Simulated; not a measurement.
Isomers of C₄H₁₄Cl₄N₂V (doublet), relaxed with r2SCAN-D4/def2-SVP; total energies from the program at RPA@PBE/def2-TZVP.

```tsv
isomer	description	energy (Eh)
A	cis-V(NHMe2)2Cl4 (C4H14Cl4N2V)	-3053.29375
B	trans-V(NHMe2)2Cl4 (C₄H₁₄Cl₄N₂V)	-3053.30624
```

Correlated methods freeze 31 core orbitals; core or outer-core shells of V are correlated, in sets that lack core-valence functions.

Work out the relative energies (1 Eh = 2625.5 kJ/mol) and the Boltzmann populations at 500 K from electronic energies alone (R = 8.314 J/mol/K).

ΔE: A 32.8, B 0.0 kJ/mol. RT = 4.16 kJ/mol. Factors exp(−ΔE/RT): A 0.000376, B 1; sum 1.000. Populations: A 0.0 %, B 100.0 %. Zero-point energy, vibrational entropy and symmetry numbers are left out and can shift these; an error of 4 kJ/mol changes a ratio by a factor of 2.6. Over the other density-functional and correlated levels in def2 sets, the gap between B and A ranges from 26 to 36 kJ/mol.

Timing: two timed runs behind this (inputs of 25 atoms) took 7 s of wall time each, on one NVIDIA H100 GPU, with 2 threads of AMD EPYC 7R13. The hosts and some GPUs were shared with other jobs. The program was a development build.
